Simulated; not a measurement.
A set of 12 reactions (group exchange), with CCSD(T)/CBS values in kJ/mol:

```csv
reaction,ΔE
`BBCCCl` + `[GaH2][SeH]` → `Cl[CH2][GaH][SeH]` + `BBC`,-25.2
`C#CC(=N)Cl` + `N[SiH3]` → `C#C[SiH2]N` + `N=CCl`,-60.8
`C[Se][Sn]([CH3])([F])[Cl]` + `OCC=S` → `C[Se]CC=S` + `[CH3][Sn]([OH])([F])[Cl]`,3.6
`[SiH3]B[SiH3]` + `C[SiH3]` → `C[SiH2]B[SiH3]` + SiH₄,-0.2
`N/C=N/[SiH3]` + `CC[SiH2]F` → `F[SiH2]C[SiH3]` + `C/N=C\N`,66.4
`BrC[SiH2]Br` + CH₃OH → `OC[SiH2]Br` + `CBr`,12.9
`C[SiH2]B[NH][AlH2]` + `OBO` → `C[SiH2]B(O)O` + `B[NH][AlH2]`,3.7
`CB[SiH2][SiH2][AlH2]` + `[CH3][GaH2]` → `CB[CH2][GaH2]` + `[AlH2][SiH2][SiH3]`,-46.9
`[NH2][AlH][SiH2][TeH]` + `[F][GeH3]` → `[NH2][AlH][GeH2][F]` + `[SiH3][TeH]`,-10.4
`C[S][AlH][OH]` + `N=[C](S)[GeH3]` → `C[S][AlH][GeH3]` + `N=C(O)S`,112.4
`[SiH3][N]([SiH3])[GaH2]` + `O=CO` → `O=[C](O)[GaH2]` + `[SiH3]N[SiH3]`,77.7
`[SiH3]B([SiH3])C=S` + CH₄ → `CC=S` + `[SiH3]B[SiH3]`,85.4
```

Isolated molecules relaxed with PBE0-D4/def2-TZVP; ΔE leaves out vibrations. CBS: MP2 limit from def2 TZ/QZ plus the TZ coupled-cluster correction, frozen cores. This one scheme is used for every species. Double bonds are as drawn, so ΔE can hold a change between cis and trans. DFT in def2-TZVPP. B3LYP here is the variant with VWN-RPA as its local correlation; programs differ in this. def2 core potentials past Kr. For Br, Ga, Ge, Se, Sn, Te outer-core shells are correlated without core-valence functions, which leaves a few kJ/mol of doubt a bond. Scalar relativity is left out up to krypton. One conformer a species, not always the lowest. Close contacts that the SMILES don't draw, and that count in the energies: S···B 2.16 Å in `[SiH3]B([SiH3])C=S`.

Q: Give the mean, mean absolute and largest difference (level minus CCSD(T)/CBS, kJ/mol) for: PBE-D4, PBE0-D4, B3LYP-D4, ωB97X-V, ωB97M-V, r2SCAN, PBE0, HF/def2-TZVPP, MP2/def2-TZVPP, SCS-MP2/def2-TZVPP, HF/def2-QZVPP, SCS-MP2/def2-QZVPP, HF/CBS(def2), CCSD/CBS(def2). (Estimate.)

A: Computed: 
```csv
level,mean,mean absolute,largest
PBE-D4,1.5,9.9,-29.0
PBE0-D4,1.0,7.6,-27.7
B3LYP-D4,0.1,4.7,-10.4
ωB97X-V,-1.8,5.2,-14.5
ωB97M-V,-1.2,3.8,-10.5
r2SCAN,1.0,6.4,17.3
PBE0,-0.6,7.3,-28.1
HF/def2-TZVPP,-5.6,12.9,-57.4
MP2/def2-TZVPP,1.6,4.6,13.0
SCS-MP2/def2-TZVPP,-0.3,3.9,-9.1
HF/def2-QZVPP,-5.5,12.9,-58.0
SCS-MP2/def2-QZVPP,0.0,3.7,10.1
HF/CBS(def2),-5.5,12.8,-58.1
CCSD/CBS(def2),-1.4,2.5,-13.8
```

The largest T1 diagnostic in the set is 0.021, for `[SiH3]B([SiH3])C=S` (customary mark 0.02).

CCSD(T)/CBS is a level of theory with its own doubt, and the functionals carry their triple-zeta basis error, so these figures describe this set and don't rank the functionals.

Wall times of runs on species here (5 to 15 atoms): PBE-D4/def2-TZVPP single point (47 runs), 0.3 to 19 s each on 2 to 4 threads, plus one NVIDIA H100 GPU for one of the runs; B97M-V/def2-TZVPP single point (33 runs), 1 to 19 s each on 2 to 4 threads, plus one NVIDIA H100 GPU for one of the runs; PBE0-D4/def2-TZVP relaxation (47 runs), 0.85 s to 2.2 min each on 2 to 4 threads, plus one NVIDIA H100 GPU for 2 of the runs; PBE0-D4/def2-TZVP vibrational analysis (32 runs), 1.7 s to 5.3 min each on 2 to 4 threads, plus one NVIDIA H100 GPU for one of the runs. They ran on various AMD EPYC, Arm Neoverse and Intel Xeon processors (where recorded). Some hosts and some GPUs were shared, and the program was a development build.
